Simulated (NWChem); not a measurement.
BAsH3F3; SMILES of its parts FB(F)F.[AsH3]

```xyz
8

B      0.0016     1.6567     0.0552
F      1.1758     1.6458     0.6464
F     -1.0954     1.6127     0.7782
F     -0.0766     1.8660    -1.2404
As     0.0164    -1.4029    -0.3177
H      1.0985    -2.1338    -1.0947
H     -1.1161    -2.1442    -1.0083
H      0.0667    -2.3714     0.8522
```
Atoms are numbered in this order, from 1.

All runs: NWChem. Pople sets run with spherical d functions. STO-3G and 3-21G are far too small for this property and stand as cheap habits. Structure relaxed at the PBE0/def2-SVP level. B3LYP is NWChem's, with the RPA form of VWN correlation. GIAO values for the isolated, static molecule; σ is the absolute isotropic shielding, δ = σ(reference) − σ with the isolated reference molecule computed at the same levels (19F: trichlorofluoromethane, 1H: tetramethylsilane).

For level B3LYP/6-31G*:

| Quantity | Value |
|---|---|
| δ F2 (ppm) | -116.7 |
| δ F3 (ppm) | -116.7 |
| δ F4 (ppm) | -116.7 |
| σ As5 (ppm) | 1949.0 |
| δ H6 (ppm) | 2.55 |
| δ H7 (ppm) | 2.55 |
| δ H8 (ppm) | 2.55 |

### Question
How do the values read with level Hartree-Fock/STO-3G instead?

### Answer
| Property | Result |
|---|---|
| δ F2 (ppm) | -32.1 |
| δ F3 (ppm) | -32.1 |
| δ F4 (ppm) | -32.1 |
| σ As5 (ppm) | 2559.2 |
| δ H6 (ppm) | 0.61 |
| δ H7 (ppm) | 0.61 |
| δ H8 (ppm) | 0.61 |
